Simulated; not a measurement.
Results of a calculation; reference values are marked as such.
Sm II, configuration [Xe] 4f6 6s1.

Code: a radial shooting solver on a logarithmic mesh with Libxc functionals. Model: Dirac Kohn-Sham, PBE, spin-unpolarised, spherical densities, point nucleus; open shells are shared between the two j in proportion to 2j + 1; speed of light set to 102.777 atomic units (0.75 times the physical value, a model run).

Energy parts (eV):
part                      energy
total                 -294265.28
kinetic                346541.30
electron-nucleus      -746367.19
Hartree                112255.84
exchange-correlation    -6695.24

Orbitals (lengths in bohr, moments of r in powers of bohr):
orbital,occ.,eigenvalue (eV),<1/r>,small-component weight
1s1/2,2,-49143.56,76.87,9.93e-02
2s1/2,2,-8276.106,18.68,2.22e-02
2p1/2,2,-7828.085,18.59,2.23e-02
2p3/2,4,-6620.931,14.78,1.94e-02
3s1/2,2,-1823.827,6.582,6.95e-03
3p1/2,2,-1636.118,6.467,6.84e-03
3p3/2,4,-1389.749,5.511,6.04e-03
3d3/2,4,-1086.744,5.367,5.81e-03
3d5/2,6,-1039.568,5.163,5.60e-03
4s1/2,2,-373.5740,2.687,2.20e-03
4p1/2,2,-302.0129,2.566,2.07e-03
4p3/2,4,-247.5259,2.252,1.79e-03
4d3/2,4,-137.9336,2.021,1.50e-03
4d5/2,6,-129.3972,1.954,1.43e-03
4f5/2,2.57143,-6.9919,1.325,7.35e-04
4f7/2,3.42857,-6.1179,1.287,7.03e-04
5s1/2,2,-55.0484,1.016,4.75e-04
5p1/2,2,-35.5783,0.8903,3.74e-04
5p3/2,4,-28.2505,0.7795,3.01e-04
6s1/2,1,-8.9860,0.3420,6.35e-05

The highest occupied level is 4f7/2 at -6.118 eV. The density falls to 0.001 e/bohr^3 at r = 4.50 bohr.

Time and hardware: the run behind this needed 0.26 s on one thread (processor not recorded).
